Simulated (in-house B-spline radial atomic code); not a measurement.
Ionising Es³⁵⁺ with different functionals

Computed with a radial B-spline atomic code at the basis-set limit: scalar-relativistic (spin-free X2C) Hamiltonian, Fermi nucleus of rms radius 5.85048 fm, spin-polarised at highest spin, spherical fractional occupations for the functionals, the average over the highest-spin determinants for Hartree-Fock. The ionisation energy is the difference of two self-consistent energies, [Kr] 4d10 4f14 5s2 5p2 → [Kr] 4d10 4f14 5s2 5p1, without Breit or QED terms; ε is the level of the shell that loses the electron (its least bound occupied spin orbital). There is no spin-orbit coupling in this Hamiltonian.

Hybrids are left out here: with spherical fractional occupations of an open shell their exact exchange keeps a self-interaction that integer-occupation calculations don't have.

| method | rung | ΔSCF (eV) | -ε(5p) (eV) |
| --- | --- | --- | --- |
| Hartree-Fock | Hartree-Fock | 1244.74 | 1245.21 |
| RPBE | GGA | ? | ? |
| PW91 | GGA | 1247.06 | 1228.07 |
| BLYP | GGA | ? | ? |
| TPSS | meta-GGA | 1246.33 | 1227.60 |
| M06-L | meta-GGA | 1245.94 | 1227.63 |

(1) What does RPBE give?

(2) What does BLYP give?

(3) Among the functionals, which spreads more, the ΔSCF values or the orbital energies?

(4) How do they compare with the NIST value?

Results:

(1) ΔSCF 1246.25 eV, and -ε(5p) = 1227.42 eV.

(2) ΔSCF 1246.96 eV, and -ε(5p) = 1227.87 eV.

(3) The ΔSCF values: ΔSCF values span about 1.12 eV and the orbital energies 0.66 eV.

(4) NIST lists 1310 eV ± 70 (tabulated theory, ground level to ground level). Errors run from -65.26 to -62.94 eV; all lie within about twice that uncertainty, so the table can't rank the methods. Hartree-Fock also lacks correlation.

Run times: 6 timed runs behind this took 0.3 to 2.7 s of wall time each (median 0.43 s), on one thread (processor not recorded).
